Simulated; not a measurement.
Reactions of CH₇AlOSi₂ (`[SiH3][SiH]1O[CH2][AlH]1`).

Computed with an electronic-structure code on PBE0-D4/def2-TZVP structures; ΔE is electronic, products minus reactants. CBS: MP2 limit from def2 TZ/QZ plus the TZ coupled-cluster correction, frozen cores. This one scheme is used for every species. DFT in def2-TZVPP. B3LYP here is the variant with VWN-RPA as its local correlation; programs differ in this. def2 core potentials past Kr. For Br, Sn outer-core shells are correlated without core-valence functions, which leaves a few kJ/mol of doubt a bond. Scalar relativity is left out up to krypton. Each species was taken in one conformer, which may not be the lowest. Close contacts that the SMILES don't draw, and that count in the energies: Br···B 2.32 Å in `BCBr`.

```csv
reaction,B2PLYP (eV),PBE-D4 (eV),B3LYP-D4 (eV),PBE0-D4 (eV),CCSD(T)/CBS(def2) (eV)
`[SiH3][SiH]1O[CH2][AlH]1` + `C=CNC` → `C=CN(C)[SiH3]` + `[CH2]1O[SiH2][AlH]1`,-0.51,-0.28,-0.47,-0.34,-0.53
`[SiH3][SiH]1O[CH2][AlH]1` + `OC(O)[SiH3]` → `OC([SiH3])O[SiH3]` + `[CH2]1O[SiH2][AlH]1`,-0.86,-0.56,-0.81,-0.63,-0.81
`[SiH3][SiH]1O[CH2][AlH]1` + `BCBr` → `BC([SiH3])Br` + `[CH2]1O[SiH2][AlH]1`,0.12,0.31,0.13,0.25,0.12
`[SiH3][SiH]1O[CH2][AlH]1` + `[F][SnH]([Cl])[Cl]` → `[CH2]1O[SiH2][AlH]1` + `[F][Sn]([SiH3])([Cl])[Cl]`,-0.45,-0.37,-0.45,-0.37,-0.43
`[SiH3][SiH]1O[CH2][AlH]1` + `[CH3][AlH2]` → `[CH3][AlH][SiH3]` + `[CH2]1O[SiH2][AlH]1`,-0.02,0.00,0.01,-0.01,-0.01
`[SiH3][SiH]1O[CH2][AlH]1` + `OC(O)(O)F` → `F[SiH]1O[CH2][AlH]1` + `OC(O)(O)[SiH3]`,-1.38,-1.15,-1.34,-1.11,-1.40
`[SiH3][SiH]1O[CH2][AlH]1` + `CC(=O)F` → `CC(=O)[SiH3]` + `F[SiH]1O[CH2][AlH]1`,-1.16,-0.87,-1.10,-0.90,-1.20
`[SiH3][SiH]1O[CH2][AlH]1` + `CBCl` → `CB([SiH3])Cl` + `[CH2]1O[SiH2][AlH]1`,0.27,0.30,0.27,0.30,0.26
`[SiH3][SiH]1O[CH2][AlH]1` + H₂S → `[SiH3]S` + `[CH2]1O[SiH2][AlH]1`,-0.53,-0.38,-0.47,-0.43,-0.50
```

Largest T1 diagnostic: 0.015, for `CC(=O)[SiH3]`.

Wall-clock times of runs on species here (3 to 14 atoms): PBE-D4/def2-TZVPP single point (21 runs), 0.2 to 5.5 s each; PBE0-D4/def2-TZVPP single point (21 runs), 0.25 to 7.5 s each; B3LYP-D4/def2-TZVPP single point (21 runs), 0.25 to 11 s each; PBE0-D4/def2-TZVP relaxation (21 runs), 0.6 s to 4.2 min each; CCSD(T)/def2-TZVPP single point (21 runs), 0.3 s to 5.6 min each; PBE0-D4/def2-TZVP vibrational analysis (16 runs), 2.9 s to 7.9 min each. They ran on 2 to 4 threads of various AMD EPYC, Arm Neoverse and Intel Xeon processors (where recorded). Some hosts were shared with other jobs. The program was a development build.
